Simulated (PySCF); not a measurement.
## Property card for `CS/C=[C]\C(F)(F)F` [radical]

Species: C₄H₄F₃S (doublet state).
SMILES with atom numbers: `[CH3:1][S:2]/[CH:3]=[C:4]\[C:5]([F:6])([F:7])[F:8]` (hydrogens: H9, H10, H11 on C1; H12 on C3)

Cartesian coordinates in Å at the GFN2-xTB level; atoms count from 1:
```
atom  x, y, z in Å
C1    -2.5462   -0.4924    0.3991
S2    -0.9036   -0.2284    1.1301
C3     0.0511    0.0469   -0.3720
C4     1.3112    0.2901   -0.4469
C5     2.5029    0.4638    0.3751
F6     2.3862    1.4860    1.2494
F7     2.7894   -0.6311    1.1112
F8     3.6027    0.7210   -0.3526
H9    -3.2186   -0.6720    1.2320
H10   -2.8605    0.3969   -0.1391
H11   -2.5282   -1.3619   -0.2513
H12   -0.5852   -0.0197   -1.2404
```

**GFN2-xTB geometry**

| Property | Result |
| --- | --- |
| Point group of the GFN2-xTB geometry | Cs |
| Rotational constants A, B, C of the GFN2-xTB geometry | 4.450, 0.781, 0.756 GHz |

From UKS B3LYP, pcH-1 on C F H S, non-relativistic, mean-field spin-orbit, GIAO (PySCF):

| Quantity | Value |
| --- | --- |
| Isotropic g value | 2.00130 |
| Principal g values | 1.99831, 2.00259, 2.00301 |
| Spin squared ⟨S²⟩ | 0.761 |
| Largest Mulliken spin population | 0.97 on C4 |
| Largest isotropic hyperfine couplings (means over sets of like nuclei) | 13C +313.5 (C4), 1H +120.5 (H12), 19F +55.9 (F6/F7/F8), 33S +17.5 (S2), 13C +16.5 (C5) MHz |

Monoisotopic mass (most abundant isotopes): 140.9986 u.

⟨S²⟩ is 0.011 above the pure-spin value S(S + 1) = 0.75. g_iso is shifted by about -1020 ppm from the free-electron value 2.002319; the principal values span 0.0047. At 9.50 GHz, hν = g·μB·B₀ (B₀ the magnetic field) puts the centre of the isotropic spectrum, to first order, at 339.2 mT. With B = h/(8π²I), that is 505.379 GHz u Å² over I, the principal moments of inertia are 113.6, 646.9 and 668.6 u Å² (most abundant isotopes). The rotational constants make it an asymmetric top with κ = (2B − A − C)/(A − C) = -0.99, nearer the prolate limit (−1).

Geometry: GFN2-xTB, one conformer, isolated molecule. Hyperfine couplings depend on the geometry, which wasn't re-optimised at a DFT level. Couplings of like nuclei are plain means over topologically equivalent atoms, as if these changed places fast (by rotation of a methyl-like group, say); in this geometry the members of some sets differ.

For the EPR job (B3LYP), time: 66 s wall (with the writing of density and orbital grids); peak memory 0.94 GiB. Hardware: Arm Neoverse V1, one thread, shared host.
